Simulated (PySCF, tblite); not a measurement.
Isomers of C8H7OP. Level: GFN2-xTB in tblite, geometry and Hessian alike; calculated harmonic values, unscaled, isolated species. Errors from tens to a few hundred cm⁻¹ against measured bands are possible. Modes of hydrogen on phosphorus can be 10 to 20 % off. One conformer each.

Electronic energies: PBE0/pcSseg-1 single points on the GFN2-xTB geometries (PySCF, gas phase).

```csv
SMILES,"electronic energy, lowest = 0 (kJ/mol)"
Cc1ccccc1P=C=O,55.6
O=C=PCc1ccccc1,58.7
C=CC=C=Pc1ccco1,283.4
COc1ccc(C#P)cc1,137.5
O=[P@@H]1C=C1c1ccccc1,151.3
C#C[P@H](=O)c1ccccc1,167.2
O=[P@@H]1C=Cc2ccccc21,0.0
```

Task: How do GFN2-xTB zero-point energies change the relative energies?

Result: 
| SMILES | ZPE (kJ/mol) | of it from modes above 1550 cm⁻¹ | electronic (kJ/mol) | with ZPE, lowest = 0 (kJ/mol) | lowest mode (cm⁻¹) | rings |
| --- | --- | --- | --- | --- | --- | --- |
| O=[P@@H]1C=Cc2ccccc21 | 323.5 | 152.7 | 0.0 | 0.0 | 93 | 2 |
| Cc1ccccc1P=C=O | 324.4 | 158.8 | 55.6 | 56.4 | 3i | 1 |
| O=C=PCc1ccccc1 | 325.4 | 159.0 | 58.7 | 60.6 | 15 | 1 |
| COc1ccc(C#P)cc1 | 327.2 | 147.1 | 137.5 | 141.1 | 58 | 1 |
| O=[P@@H]1C=C1c1ccccc1 | 318.2 | 153.8 | 151.3 | 145.9 | 44 | 2 |
| C#C[P@H](=O)c1ccccc1 | 316.1 | 158.1 | 167.2 | 159.8 | 36 | 1 |
| C=CC=C=Pc1ccco1 | 319.2 | 151.2 | 283.4 | 279.1 | 31 | 1 |

The zero-point energies span 11.1 kJ/mol, from `C#C[P@H](=O)c1ccccc1` to `COc1ccc(C#P)cc1`. Slightly imaginary modes are left out of the zero-point energy: `Cc1ccccc1P=C=O` 2.7i cm⁻¹. The order is unchanged.

Task: And how do the electronic energies of GFN2-xTB itself compare?

Result: `O=[P@@H]1C=Cc2ccccc21` 0.0; `Cc1ccccc1P=C=O` 185.2; `O=C=PCc1ccccc1` 201.0; `COc1ccc(C#P)cc1` 218.9; `O=[P@@H]1C=C1c1ccccc1` 226.4; `C#C[P@H](=O)c1ccccc1` 161.2; `C=CC=C=Pc1ccco1` 353.8 kJ/mol, lowest = 0. Against the energies above, taken from the same isomer `O=[P@@H]1C=Cc2ccccc21`, the largest difference is 142.3 kJ/mol.

Task: What do entropy and thermal enthalpy add at 298.15 K and 1 bar (rigid rotor, harmonic oscillator, one conformer each)?

Result: 
| SMILES | point group | symmetry number | S (J/(mol K)) | H − H(0) (kJ/mol) | ZPE + H − H(0) − TS (kJ/mol) |
| --- | --- | --- | --- | --- | --- |
| O=[P@@H]1C=Cc2ccccc21 | C1 | 1 | 372.8 | 24.01 | 236.4 |
| COc1ccc(C#P)cc1 | Cs | 1 | 403.8 | 27.26 | 234.1 |
| O=[P@@H]1C=C1c1ccccc1 | C1 | 1 | 399.8 | 26.46 | 225.4 |
| C#C[P@H](=O)c1ccccc1 | C1 | 1 | 413.8 | 28.30 | 221.0 |
| C=CC=C=Pc1ccco1 | C1 | 1 | 430.1 | 29.22 | 220.2 |

Not tabulated: `Cc1ccccc1P=C=O` (lowest mode only 3i cm⁻¹); `O=C=PCc1ccccc1` (lowest mode only 14 cm⁻¹).

Wall-clock times with 17 atoms in the input, where recorded: PBE0/pcSseg-1 NMR shielding in PySCF (7 runs), 42 s to 2.1 min each. They ran on one thread of various Arm Neoverse and Intel Xeon processors (where recorded). The times give a sense of scale. Some hosts were shared with other jobs, which can slow a run.
